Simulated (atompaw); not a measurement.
Plane-wave convergence, PAW (atompaw) potential for silicon (Si)

```
Element                 : Si (Z = 14)
Generator               : atompaw 4.2.0.5
Type                    : PAW
Functional              : PBEsol
Relativity              : scalar-relativistic
Frozen core             : [Ne]
Valence charge          : 4
Reference configuration : 3s2 3p1 (charge +1)
Partial waves           : 3s (bound): rc 1.65 bohr; 3s channel at -0.3 Ry: rc 2.45 bohr; 3p (bound): rc 2.45 bohr; 3p channel at 0.5 Ry: rc 2.45 bohr
Local potential         : vpsmatchnc scheme with l = 2 at 0.5 Ry, radius 2.45 bohr
Core correction         : smooth core density matched at 1.55 bohr
Augmentation charge     : besselshape compensation charge, radius 1.90 bohr; PAW radius 2.45 bohr; waves and projectors: modrrkj vanderbiltortho
```

The pseudo-atom Hamiltonian at the reference potential is diagonalised in spherical Bessel functions j_l(qr) that vanish at 20 bohr, with q² up to the cutoff. All-electron valence levels (Ry): 3s -1.3955, 3p -0.8546.

How do the lowest levels (Ry) of each channel move with the cutoff, and are there ghosts?

| cutoff (Ry) | s #1 | p #1 | p #2 | d #1 | f #1 | f #2 | Σ f·Δε (mRy) |
| --- | --- | --- | --- | --- | --- | --- | --- |
| 8 | -1.3852 | -0.8542 | -0.2073 | -0.2454 | -0.0530 | 0.0440 | 21.1 |
| 10 | -1.3893 | -0.8545 | -0.2074 | -0.2493 | -0.0530 | 0.0440 | 12.4 |
| 12 | -1.3926 | -0.8545 | -0.2078 | -0.2525 | -0.0531 | 0.0440 | 5.8 |
| 18 | -1.3951 | -0.8546 | -0.2102 | -0.2577 | -0.0531 | 0.0440 | 0.8 |
| 21 | -1.3952 | -0.8546 | -0.2109 | -0.2588 | -0.0531 | 0.0440 | 0.7 |
| 25 | -1.3952 | -0.8546 | -0.2111 | -0.2595 | -0.0531 | 0.0440 | 0.6 |
| 400 | -1.3955 | -0.8546 | -0.2111 | -0.2603 | -0.0531 | 0.0440 | 0.0 |

Result: no extra level below or beside the all-electron valence levels (s, p, d, f tested); 10 mRy is reached at 12 Ry and 1 mRy at 18 Ry.

Run time: the atompaw run behind this took 0.78 s (wall time) on one thread (processor not recorded).
